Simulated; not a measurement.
Reactions of `CO[SiH](S)Cl`.

Calculated with an electronic-structure code (gas phase, PBE0-D4/def2-TZVP geometries, no zero-point term in ΔE). CCSD(T)/CBS is the MP2 limit (def2-TZVPP, def2-QZVPP) plus CCSD(T) − MP2 in def2-TZVPP, frozen cores. This one scheme is used for every species, atoms too. Functionals use def2-TZVPP. Open shells (•) are unrestricted, without spin–orbit coupling. def2 core potentials past Kr. For Ga, In, W outer-core shells are correlated without core-valence functions, so the limit isn't a true one: a few kJ/mol of doubt a bond, and 10 to 20 or more in all where bonds break to atoms. Scalar relativity is left out up to krypton. Each species was taken in one conformer, which may not be the lowest.

| reaction | CCSD/CBS(def2) (kJ/mol) | r2SCAN-D4 (kJ/mol) | CCSD(T)/CBS(def2) (kJ/mol) |
| --- | --- | --- | --- |
| `CO[SiH](S)Cl` + H₂ → `CO[SiH2]S` + HCl | 86 | 96 | 91 |
| `CO[SiH](S)Cl` + `[AlH2][NH][AlH2]` → `C[N]([AlH2])[AlH2]` + `O[SiH](S)Cl` | 2 | 1 | 0 |
| `CO[SiH](S)Cl` → H• + `CO[Si](S)Cl`• | 410 | 382 | 409 |
| `CO[SiH](S)Cl` + `[CH3][W](=[O])([F])=[S]` → `CO[SiH](F)S` + `[CH3][W](=[O])(=[S])[Cl]` | -53 | -43 | -54 |
| `CO[SiH](S)Cl` + `F[C](F)F`• → `CO[Si](S)Cl`• + `FC(F)F` | -67 | -66 | -70 |
| `CO[SiH](S)Cl` → `OC[SiH](S)Cl` | 115 | 113 | 113 |
| `CO[SiH](S)Cl` + `[CH3][In]([Cl])[C]#N` → `CO[SiH](Cl)C#N` + `[CH3][In]([SH])[Cl]` | -37 | -41 | -37 |
| `CO[SiH](S)Cl` + CH₃SH → `CO[SiH](Cl)SC` + H₂S | -3 | -3 | -4 |
| `CO[SiH](S)Cl` + H–F → `CO[SiH](F)S` + HCl | -46 | -47 | -43 |
| `CO[SiH](S)Cl` + `C#[C][GaH2]` → `C#C[SiH](Cl)OC` + `[SH][GaH2]` | -44 | -47 | -44 |

Largest T1 diagnostic: 0.023, for `[CH3][W](=[O])([F])=[S]`.

Wall times of runs on species here (2 to 13 atoms): PBE0-D4/def2-TZVPP single point (24 runs), 0.05 to 14 s each on 2 to 4 threads, plus one NVIDIA H100 GPU for 2 of the runs; PBE0-D4/def2-TZVP vibrational analysis (20 runs), 0.15 s to 3.5 min each on 2 to 4 threads, plus one NVIDIA H100 GPU for 3 of the runs. They ran on various AMD EPYC, Arm Neoverse and Intel Xeon processors (where recorded). Some hosts and some GPUs were shared with other jobs. The program was a development build.
